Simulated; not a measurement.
Species: Np4+. Configuration: [Rn] 5f3.

Method: scalar-relativistic Kohn-Sham, PBE, spin-unpolarised, spherical densities, point nucleus; computed with a radial shooting solver on a logarithmic mesh with Libxc functionals.

Energy parts (eV):
part                       energy
total                  -782727.20
kinetic                 926247.16
electron-nucleus      -1983064.08
Hartree                 287148.88
exchange-correlation    -13059.16

Orbitals (lengths in bohr, moments of r in powers of bohr; <r^-3> diverges for s and p1/2; r(max) is where P^2 peaks):
| orbital | occ. | eigenvalue (eV) | r(max) | <r^-3> | <r^4> |
|---|---|---|---|---|---|
| 1s | 2 | -119269.5 | 0.007952 | - | 1.841e-07 |
| 2s | 2 | -22425.52 | 0.04745 | - | 0.00002509 |
| 2p | 6 | -18551.24 | 0.04071 | 49780 | 0.00002317 |
| 3s | 2 | -5712.855 | 0.1344 | - | 0.0008849 |
| 3p | 6 | -4640.965 | 0.1376 | 12130 | 0.001067 |
| 3d | 10 | -3730.517 | 0.1125 | 1333 | 0.0008248 |
| 4s | 2 | -1495.726 | 0.2992 | - | 0.01779 |
| 4p | 6 | -1145.956 | 0.3205 | 3207 | 0.02489 |
| 4d | 10 | -800.5330 | 0.3234 | 322.0 | 0.03119 |
| 4f | 14 | -436.3882 | 0.2804 | 72.29 | 0.03533 |
| 5s | 2 | -365.3359 | 0.6201 | - | 0.3158 |
| 5p | 6 | -256.5535 | 0.6897 | 769.8 | 0.5216 |
| 5d | 10 | -143.5527 | 0.7776 | 63.58 | 1.049 |
| 6s | 2 | -86.9706 | 1.307 | - | 6.879 |
| 6p | 6 | -59.5336 | 1.545 | 138.0 | 14.67 |
| 5f | 3 | -41.4839 | 1.000 | 7.047 | 6.883 |

The highest occupied level is 5f at -41.484 eV. Summed over all electrons, <r^2> = 47.19 bohr^2, which gives a Langevin (diamagnetic) susceptibility term of -37.4 x 10^-6 cm^3/mol. For comparison, the ionisation energy in NIST's Atomic Spectra Database is 48 eV (theoretical). In exact Kohn-Sham theory the highest level is minus the ionisation energy, but local and semilocal functionals leave it too shallow, through self-interaction and a potential that decays too fast; potentials with the right tail come closer. The density falls to 0.001 e/bohr^3 at r = 3.39 bohr.

Beside tabulated values, note that spin-unpolarised runs miss the spin-polarisation part of the exchange energy of open shells, and scalar-relativistic runs lack spin-orbit coupling.

The run behind this took 0.14 s on one thread (processor not recorded).
